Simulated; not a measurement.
Consider the redistribution: `OCB[SiH3]` + `F[SiH]([AlH2])S` → `OC[BH][AlH2]` + `F[SiH]([SiH3])S`.

Isolated molecules relaxed with PBE0-D4/def2-TZVP; ΔE leaves out vibrations. CCSD(T)/CBS adds triple-zeta CCSD(T) − MP2 to the extrapolated MP2 energy (def2 sets, frozen cores). Functionals use def2-TZVPP. HSE06 is defined as in plane-wave codes. Each species was taken in one conformer, which may not be the lowest. Close contacts that the SMILES don't draw, and that count in the energies: S···Al 2.53 Å in `F[SiH]([AlH2])S`.

```
   level  ΔE (kJ/mol)
HSE06-D4         21.3
   HSE06         20.6
```

Task: What does CCSD(T)/CBS give? (An estimate is asked.)

Result: Computed: +13.9 kJ/mol. The listed levels differ from it by 7.4, 6.7 kJ/mol.

Largest T1 diagnostic among the species: 0.013.

From BLYP to BHLYP (50 % exact exchange), in def2-TZVPP and without D4, ΔE moves by −6.7 kJ/mol. At CCSD(T), def2-SVP lies +4.0 kJ/mol from the extrapolated value and def2-TZVPP +1.3 kJ/mol.

CCSD(T)/CBS has its own doubt, a few kJ/mol and more with outer-core shells, so smaller differences from it don't rank the levels.

Wall-clock times of runs on species here (8 to 11 atoms): CCSD(T)/def2-SVP single point (4 runs), 2 to 4.8 s each; PBE0-D4/def2-TZVP vibrational analysis (4 runs), 1.8 to 3.1 min each. They ran on 2 threads of various Arm Neoverse and Intel Xeon processors. The hosts were shared with other jobs. The program was a development build.
